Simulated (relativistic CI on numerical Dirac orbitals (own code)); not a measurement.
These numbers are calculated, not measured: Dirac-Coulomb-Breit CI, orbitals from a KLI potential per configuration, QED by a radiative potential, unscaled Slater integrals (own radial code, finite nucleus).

The strongest absorption lines from the ground level of an ion, among the configurations computed and to levels below about 1950 eV (vacuum wavelength in nm, gf): 0.76340 (0.63), 1.1078 (4.1), 1.1154 (0.99), 1.1490 (1.1), 2.4183 (4), 2.5631 (1.1), 2.6089 (1.9), 2.7093 (0.54).

**Question.** Which ion is it?
A. Bk LXI
B. Mt LXXIII
C. Lr LXVII
D. Mc LXXIX

**Answer.** B. Mt LXXIII has 37 electrons and the ground level 4s²4p⁶4d ²D3/2; the strongest line goes to 4s²4p⁵4d² ²D°3/2. The pattern of lines fixes the number of electrons, and along that sequence the line energies rise steadily with the charge (about as its square where n changes within one kind of shell, about linearly where n is kept but much faster in heavy ions where fine structure, which grows about as Z⁴, sets the gap, and irregularly where shells cross), which fixes Z. Configurations outside the model, such as inner-shell arrays, can give stronger lines. At this charge energies of transitions that change n are usually good to better than 1 %, and those within a shell (Δn = 0) to a few per cent.

LS names give the leading component of a level, which can be under half, so a name can repeat, a term be missing and a line seem to break the LS rules.

Cost: the run behind this took 1.5 s of wall time on one thread of Arm Neoverse V2. The host was shared with other jobs, which can slow a run.
